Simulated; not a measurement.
Reactions of `CB[Se]C`.

Program: an electronic-structure code. Geometries: PBE0-D4/def2-TZVP. ΔE: electronic, gas phase. CCSD(T)/CBS adds triple-zeta CCSD(T) − MP2 to the extrapolated MP2 energy (def2 sets, frozen cores). This one scheme is used for every species. Elements past krypton have def2 core potentials. For In, Se outer-core shells are correlated without core-valence functions, which leaves a few kJ/mol of doubt a bond. Scalar relativity is left out up to krypton. One conformer a species, not always the lowest. Close contacts that the SMILES don't draw, and that count in the energies: Se···B 2.35 Å in `CBC[SeH]`.

Q: Order these by ΔE at CCSD(T)/CBS, lowest first. (Estimate.)
A. `CB[Se]C` + CH₄ → dimethyl selenide + `BC`
B. `CB[Se]C` + `C[SeH]` → `C[Se][Se]C` + `BC`
C. `CB[Se]C` + `C[Se][SiH3]` → `C[Se][SiH2][Se]C` + `BC`
D. `CB[Se]C` + `O[Si]O[SiH3]` → `C[Se]B[SiH3]` + `CO[Si]O`
E. `CB[Se]C` + `C[N](C)[InH][F]` → `C[Se]B(C)F` + `C[N](C)[InH2]`
F. `CB[Se]C` → `CBC[SeH]`
G. `CB[Se]C` + `C=C=CF` → `C=C=C(F)BC` + `C[SeH]`
H. `CB[Se]C` → `CCB[SeH]`

A: E (-0.53 eV), H (+0.09 eV), C (+0.33 eV), G (+0.56 eV), F (+0.68 eV), B (+0.79 eV), A (+1.55 eV), D (+2.13 eV).

Largest T1 diagnostic: 0.017, for `C[N](C)[InH2]`.

Wall times of runs on species here: PBE0-D4/def2-TZVP vibrational analysis (15 runs), 1.7 s to 5.4 min each. They ran on 2 to 4 threads of various AMD EPYC, Arm Neoverse and Intel Xeon processors (where recorded). Some shared hosts; development build.
